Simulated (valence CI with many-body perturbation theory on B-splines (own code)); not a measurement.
## Hyperfine factors and g values of Ds²⁷⁺

Computed by valence CI with perturbative core correlation (CI+MBPT): five valence electrons over a frozen Dirac-Fock core [Xe] 4f14 5d10, a basis of 7 s, 7 p, 7 d, 7 f, 4 g, 2 h functions for each j, with the one-electron correlation potential Σ1, the two-electron term Σ2, the three-electron term Σ3, Breit, model QED; selected CI, second order for the rest, scaled by the run's own slope (own B-spline code, finite nucleus).

No measured spectrum was set against this ion. As an estimate, large intervals hold to a few tenths of a per cent, small ones and those within an open d or f shell to about a per cent. Core correlation moves these levels by up to 25000 cm⁻¹, and in measured spectra 5 to 20 % of such shifts remained as error; rates that hang on mixing are uncertain with them. Among the levels kept, up to 390 cm⁻¹ of a level comes from second order outside the variational space, and about a tenth of that is noise between levels of different J, which matters for small intervals. The start configuration was taken from a lighter ion of the sequence.

A/g_I is the dipole constant over the nuclear g factor μ/I (μ in nuclear magnetons, uniformly magnetised nucleus), B/Q the quadrupole constant per barn. Both hold the static response of the core; the bare values leave it out. Large factors of s and p1/2 electrons are usually good to 5 to 10 %; those of open d and f shells near neutrality can be off by tens of per cent, and small factors of p3/2, d and f electrons come from cancelling terms and can be off by a factor of two or in sign, in half-filled shells by more. B is blank for J = 1/2, where it vanishes, and for nearly pure S terms. Energies count from the lowest level.

Levels are named by their leading jj configuration (3d3/2^4 stands for four electrons in 3d with j = 3/2), which in mixed levels can hold well under half, so a name can repeat and another be missing. Letters in brackets count levels of one name in rising energy.

| Level | E (cm⁻¹) | g | A/g_I (MHz) | A/g_I bare | B/Q (MHz/b) | B/Q bare |
| --- | --- | --- | --- | --- | --- | --- |
| (5f5/2^4 6s) J=7/2 | 0.0 | 0.577 | -172000 | -164000 | -4190 | -3150 |
| (5f5/2^3 6s^2) J=9/2 | 9670 | 0.806 | 4100 | 4330 | 896 | 763 |
| (5f5/2^4 6s) J=9/2 | 13018 | 0.924 | 146000 | 139000 | -4650 | -3540 |
| (5f5/2^4 6s) J=3/2 | 24415 | 0.579 | -294000 | -280000 | 3230 | 2520 |
| (5f5/2^4 6s) J=5/2 | 28932 | 1.163 | 296000 | 283000 | 4130 | 3200 |
| (5f5/2^5) J=5/2 | 29245 | 0.725 | 6520 | 5140 | -5460 | -4100 |
| (5f5/2^3 6s^2) J=3/2 | 34141 | 0.787 | 3930 | 4060 | -453 | -397 |
| (5f5/2^3 5f7/2 6s) J=11/2 [a] | 49568 | 1.041 | 90900 | 87100 | -2670 | -2160 |
| (5f5/2^3 5f7/2 6s) J=9/2 [a] | 52409 | 0.932 | -40100 | -37500 | -3440 | -2660 |
| (5f5/2^3 6s^2) J=5/2 | 54081 | 0.765 | 4690 | 4460 | -295 | -202 |
| (5f5/2^3 5f7/2 6s) J=1/2 | 58138 | -0.411 | -520000 | -497000 |  |  |
| (5f5/2^3 5f7/2 6s) J=7/2 [a] | 61137 | 0.950 | -74500 | -69800 | -4810 | -3600 |
| (5f5/2^2 5f7/2 6s^2) J=11/2 | 61217 | 0.978 | 3320 | 3820 | 2370 | 1690 |
| (5f5/2^3 5f7/2 6s) J=3/2 [a] | 63760 | 0.746 | 11800 | 11000 | -3140 | -2240 |
| (5f5/2^3 5f7/2 6s) J=13/2 [a] | 65278 | 1.052 | 47700 | 46300 | 887 | 380 |
| (5f5/2^3 5f7/2 6s) J=5/2 [a] | 66709 | 0.901 | -35800 | -33400 | -3820 | -2720 |
| (5f5/2^4 6s) J=1/2 | 67517 | 2.569 | 1450000 | 1380000 |  |  |
| (5f5/2^3 5f7/2 6s) J=9/2 [b] | 71099 | 1.010 | 103000 | 98300 | -4860 | -3600 |
| (5f5/2^3 5f7/2 6s) J=15/2 [a] | 71866 | 1.054 | 46200 | 45000 | 4540 | 2990 |
| (5f5/2^3 5f7/2 6s) J=7/2 [b] | 71961 | 1.279 | 192000 | 184000 | 5820 | 4210 |
| (5f5/2^4 5f7/2) J=7/2 | 72617 | 0.961 | 3670 | 3720 | -4830 | -3680 |
| (5f5/2^3 5f7/2 6s) J=5/2 [b] | 74106 | 1.481 | 184000 | 178000 | -81.8 | -418 |
| (5f5/2^3 5f7/2 6s) J=11/2 [b] | 74841 | 0.899 | -64200 | -60600 | -315 | -340 |
| (5f5/2^2 5f7/2 6s^2) J=9/2 | 75160 | 1.001 | 3260 | 3990 | -2300 | -1820 |
| (5f5/2^4 5f7/2) J=5/2 | 77145 | 0.934 | 3860 | 4170 | -4210 | -3020 |
| (5f5/2^3 5f7/2 6s) J=17/2 | 78515 | 1.093 | 95300 | 91700 | 6260 | 4160 |
| (5f5/2^4 5f7/2) J=3/2 | 79606 | 0.954 | 3850 | 4560 | -2530 | -1810 |
| (5f5/2^3 5f7/2 6s) J=13/2 [b] | 81754 | 0.933 | -34800 | -32500 | 2290 | 1580 |
| (5f5/2^2 5f7/2 6s^2) J=13/2 | 82618 | 1.015 | 3170 | 3910 | 6540 | 4740 |
| (5f5/2^3 5f7/2 6s) J=7/2 [c] | 82780 | 0.970 | 119000 | 114000 | -4930 | -3530 |
| (5f5/2^3 5f7/2 6s) J=3/2 [b] | 83584 | 0.590 | 151000 | 143000 | 2010 | 1470 |
| (5f5/2^3 5f7/2 6s) J=15/2 [b] | 84148 | 0.955 | -31700 | -29400 | 6170 | 4310 |
| (5f5/2^2 5f7/2 6s^2) J=5/2 | 85239 | 1.013 | 3160 | 3610 | -3510 | -2700 |
| (5f5/2^2 5f7/2 6s^2) J=7/2 [a] | 85440 | 1.026 | 3080 | 3830 | -4810 | -3760 |
| (5f5/2^2 5f7/2 6s^2) J=3/2 | 85963 | 1.245 | 1910 | 3390 | -1210 | -986 |
| (5f5/2^4 5f7/2) J=1/2 | 86577 | -0.125 | 17000 | 10900 |  |  |
| (5f5/2^3 5f7/2 6s) J=5/2 [c] | 87209 | 0.911 | 109000 | 104000 | -3560 | -2610 |
| (5f5/2^3 5f7/2 6s) J=5/2 [d] | 88228 | 1.010 | -44600 | -41600 | 4190 | 3190 |
| (5f5/2^3 5f7/2 6s) J=11/2 [c] | 88916 | 1.174 | 130000 | 125000 | 208 | -269 |
| (5f5/2^4 5f7/2) J=15/2 | 90122 | 1.014 | 3080 | 3890 | 6460 | 4390 |

Timing: the calculation behind this took 23 min on one thread of Intel Xeon at 2.3 GHz. The host was shared with other jobs, which can slow a run.
